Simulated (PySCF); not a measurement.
Molecule: SMILES BNBOC, CH7B2NO.

Geometry (Å), atoms numbered from 1 in this order:
```xyz
12

B     2.5800    0.2043   -0.3370
N     1.3194   -0.3840   -0.2041
B     0.0498    0.2334    0.0144
O    -1.0028   -0.6030    0.0960
C    -2.3239   -0.1668    0.2966
H     3.5180   -0.4769   -0.5124
H     2.6685    1.3691   -0.2700
H     1.2655   -1.3926   -0.2671
H    -0.0412    1.4018    0.1157
H    -2.6979    0.3510   -0.5911
H    -2.9397   -1.0483    0.4818
H    -2.3945    0.5113    1.1512
```

Frames of a GFN2-xTB Langevin trajectory at 200 K; GIAO PBE0/pcSseg-1 shieldings in PySCF 2.14.0 with density-fitted response routines, gas phase, non-relativistic; equivalent atoms averaged within each frame.

Referencing at the same level of theory: BF3·OEt2 for 11B (100.07 ppm); 15N (267.73 ppm) against NH3; 17O (336.08 ppm) vs H2O; 13C (186.93 ppm), 1H (31.72 ppm) against TMS. The references are static minima.

How do the shifts (ppm) fluctuate along the trajectory?

## Answers


```tsv
time (fs)	B1	B3	N2	O4	C5	H8	H6/H7	H9	H10/H11/H12
250	44.7	32.4	180.2	142.2	56.9	7.77	5.52	4.21	4.01
425	47.0	33.3	175.0	130.8	58.4	6.72	5.26	4.62	4.17
625	44.0	32.3	169.3	134.0	54.1	5.68	5.36	4.33	3.67
800	46.2	32.9	165.8	145.5	61.1	6.15	5.16	4.98	4.37
1000	45.4	32.7	175.2	144.8	57.4	6.74	4.99	5.00	3.93
mean of frames	45.5	32.7	173.1	139.5	57.6	6.61	5.26	4.63	4.03
standard deviation	1.2	0.4	5.6	6.7	2.5	0.79	0.20	0.37	0.26
```

5 frames give an uncertainty of the mean of about the standard deviation over 2.2 at best, since frames this close in time may not be independent; classical motion lacks zero-point vibration, and the reference would need the same averaging.

Run times: 5 timed runs behind this (PBE0/pcSseg-1 NMR shielding; inputs of 12 atoms) needed 5.2 to 5.5 s of wall time each (median 5.2 s), on one thread of Arm Neoverse V2. The hosts were shared with other jobs, which can slow a run.
